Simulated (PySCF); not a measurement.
Field gradients from PBE0/pcSseg-1 densities (PySCF, non-relativistic) at GFN2-xTB geometries, isolated species, one conformer each; χzz is the principal value of largest magnitude, with Q(14N) = 0.02044 b, Q(17O) = −0.0256 b, Q(35Cl) = −0.0817 b. Where η is near 1, a small change in the tensor can flip the sign of χzz. GFN2-xTB bond lengths can be off by several hundredths of an ångström, more for odd bonds, and the gradients follow them. The basis is small and wasn't made for field gradients, so the couplings can be 20 % off.

Task: These 14N couplings (χzz in MHz, η) are listed in rising order: (-5.585, 0.04); (-4.912, 0.01); (-4.692, 0.24); (-4.498, 0.04); (-1.910, 0.86). Assign them to: the nitrile nitrogen of `CC(C)O[C@@]([SiH3])(C#N)C=O`; the amide nitrogen of `NC(=O)/C=C/C(=O)CC[SiH3]`; the cyano nitrogen of `C=C(C)[Si@@H](C#N)CC(Cl)Cl`; N8 (nitrile nitrogen) in `[CH3:1][SiH2:2]/[C:3]([C:4]#[N:5])=[C:6](/[C:7]#[N:8])[CH2:9][F:10]`; N9 (pyrrole-type nitrogen) in `[F:1][CH2:2][C:3]#[C:4][c:5]1[cH:6][n:7][cH:8][n:9]1[SiH3:10]`.

Result: -5.585 MHz, η 0.04: the cyano nitrogen of `C=C(C)[Si@@H](C#N)CC(Cl)Cl`; -4.912 MHz, η 0.01: N8 (nitrile nitrogen) in `[CH3:1][SiH2:2]/[C:3]([C:4]#[N:5])=[C:6](/[C:7]#[N:8])[CH2:9][F:10]`; -4.692 MHz, η 0.24: the nitrile nitrogen of `CC(C)O[C@@]([SiH3])(C#N)C=O`; -4.498 MHz, η 0.04: the amide nitrogen of `NC(=O)/C=C/C(=O)CC[SiH3]`; -1.910 MHz, η 0.86: N9 (pyrrole-type nitrogen) in `[F:1][CH2:2][C:3]#[C:4][c:5]1[cH:6][n:7][cH:8][n:9]1[SiH3:10]`.

Task: Rank these 17O sites by the size of the quadrupole coupling, smallest first.
A. O6 (silyl ether oxygen) in `[CH3:1]/[CH:2]=[C:3](/[C:4]#[N:5])[O:6][SiH2:7][CH2:8][O:9][CH3:10]`
B. O3 (amide oxygen) in `[NH2:1][C:2](=[O:3])/[CH:4]=[CH:5]/[C:6](=[O:7])[CH2:8][CH2:9][SiH3:10]`
C. O4 (ether oxygen) in `[CH3:1][CH:2]([CH3:3])[O:4][C@@:5]([SiH3:6])([C:7]#[N:8])[CH:9]=[O:10]`
D. O3 (siloxane oxygen) in `[CH3:1][Si@@H:2]1[O:3][Si@:4]([Cl:5])([O:6][CH:7]=[O:8])[SiH2:9][SiH2:10]1`
E. O6 (oxygen bonded to C) in `[CH3:1]/[N:2]=[CH:3]\[C:4](=[C:5]=[O:6])[CH2:7][SiH2:8][O:9][CH3:10]`

Result: D (5.892 MHz), E (6.240 MHz), B (9.578 MHz), A (10.22 MHz), C (12.42 MHz).

Task: These 35Cl couplings (χzz in MHz, η) are listed in rising order: (-83.30, 0.01); (-76.83, 0.04); (-41.39, 0.02). Assign them to: the alkyl chlorine of `[SiH3][SiH]([SiH3])CCl`; the chlorine of a CCl3 group of `C=C(C#C[SiH2]C)C(Cl)(Cl)Cl`; the silicon-bound chlorine of `C[Si@@H]1O[Si@](Cl)(OC=O)[SiH2][SiH2]1`.

Result: -83.30 MHz, η 0.01: the chlorine of a CCl3 group of `C=C(C#C[SiH2]C)C(Cl)(Cl)Cl`; -76.83 MHz, η 0.04: the alkyl chlorine of `[SiH3][SiH]([SiH3])CCl`; -41.39 MHz, η 0.02: the silicon-bound chlorine of `C[Si@@H]1O[Si@](Cl)(OC=O)[SiH2][SiH2]1`.

All sites together:

```tsv
nucleus	site	Vzz (au)	η	χzz (MHz)
14N	the nitrile nitrogen of CC(C)O[C@@]([SiH3])(C#N)C=O	-0.977	0.24	-4.692
14N	the amide nitrogen of NC(=O)/C=C/C(=O)CC[SiH3]	-0.937	0.04	-4.498
14N	the cyano nitrogen of C=C(C)[Si@@H](C#N)CC(Cl)Cl	-1.163	0.04	-5.585
14N	N8 (nitrile nitrogen) in [CH3:1][SiH2:2]/[C:3]([C:4]#[N:5])=[C:6](/[C:7]#[N:8])[CH2:9][F:10]	-1.023	0.01	-4.912
14N	N9 (pyrrole-type nitrogen) in [F:1][CH2:2][C:3]#[C:4][c:5]1[cH:6][n:7][cH:8][n:9]1[SiH3:10]	-0.398	0.86	-1.910
17O	O3 (amide oxygen) in [NH2:1][C:2](=[O:3])/[CH:4]=[CH:5]/[C:6](=[O:7])[CH2:8][CH2:9][SiH3:10]	-1.592	0.04	9.578
17O	O4 (ether oxygen) in [CH3:1][CH:2]([CH3:3])[O:4][C@@:5]([SiH3:6])([C:7]#[N:8])[CH:9]=[O:10]	2.066	0.94	-12.42
17O	O6 (silyl ether oxygen) in [CH3:1]/[CH:2]=[C:3](/[C:4]#[N:5])[O:6][SiH2:7][CH2:8][O:9][CH3:10]	1.698	0.19	-10.22
17O	O3 (siloxane oxygen) in [CH3:1][Si@@H:2]1[O:3][Si@:4]([Cl:5])([O:6][CH:7]=[O:8])[SiH2:9][SiH2:10]1	0.980	0.09	-5.892
17O	O6 (oxygen bonded to C) in [CH3:1]/[N:2]=[CH:3]\[C:4](=[C:5]=[O:6])[CH2:7][SiH2:8][O:9][CH3:10]	-1.037	0.30	6.240
35Cl	the alkyl chlorine of [SiH3][SiH]([SiH3])CCl	4.002	0.04	-76.83
35Cl	the chlorine of a CCl3 group of C=C(C#C[SiH2]C)C(Cl)(Cl)Cl	4.339	0.01	-83.30
35Cl	the silicon-bound chlorine of C[Si@@H]1O[Si@](Cl)(OC=O)[SiH2][SiH2]1	2.156	0.02	-41.39
```

Timing: 10 timed runs behind this (PBE0/pcSseg-1 NMR shielding; inputs of 14 to 21 atoms) took 23 s to 2.5 min of wall time each (median 89 s), on one thread of various Arm Neoverse and Intel Xeon processors (where recorded). Some hosts were shared with other jobs.
